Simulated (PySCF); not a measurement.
What settings do to a single point of BiI3

The sound run of BiI3 (singlet) uses PySCF 2.14.0, RKS B3LYP, Bi def2-SVP with ECP60, I def2-SVP with ECP28; non-relativistic Hamiltonian with scalar-relativistic core potentials where named; density fitting; no spin-orbit coupling, grid (50, 194), threshold 1e-8 Eh and 55 cycles, at the relaxed geometry:

```xyz
4

Bi    0.0000    0.0000    0.8583
I     2.5562    0.0000   -0.4199
I    -1.2781    2.2137   -0.4199
I    -1.2781   -2.2137   -0.4199
```

There Bi1 has a Mulliken charge of 0.57 e and the dipole about the centre of mass is 2.83 D. Each run below changes one thing and starts from free metal ions and neutral atoms unless it says otherwise; with 55 cycles, smearing, a level shift and second-order steps follow where DIIS fails, and their cycles count. Energy shifts count from the sound run.

| change | outcome | cycles | energy shift (eV) | largest force component (eV/Å) | charge on Bi1 (e) | dipole about the centre of mass (D) |
| --- | --- | --- | --- | --- | --- | --- |
| charge changed by +4, spin kept, limit 96 cycles | converged | 21 | – | 1.10 | 0.87 | 2.69 |
| cycle limit 5 | not converged | 5 | – | – | – | – |
| threshold 1e-05 | converged | 7 | 0.0000 | 0.03 | 0.57 | 2.83 |
| start from a density of up to 30 smeared cycles (not counted) | converged | 7 | 0.0000 | 0.03 | 0.57 | 2.83 |

Question: How does the run with this change end: all coordinates × 0.94?

Answer: outcome converged, cycles 9, energy shift (eV) 0.47, largest force component (eV/Å) 2.72, charge on Bi1 (e) 0.50, dipole about the centre of mass (D) 2.21.

Unsound on purpose, so not properties of the compound: charge changed by +4, spin kept, limit 96 cycles.

Forces carry noise of the integration grid, about 0.01 to 0.03 eV/Å.

Cost: 7 timed runs behind this (inputs of 4 atoms; 1 unconverged or failed) lasted 1.6 to 34 s of wall time each (median 6.1 s), on 2 threads of Arm Neoverse V1. The hosts were shared with other jobs, which can slow a run.
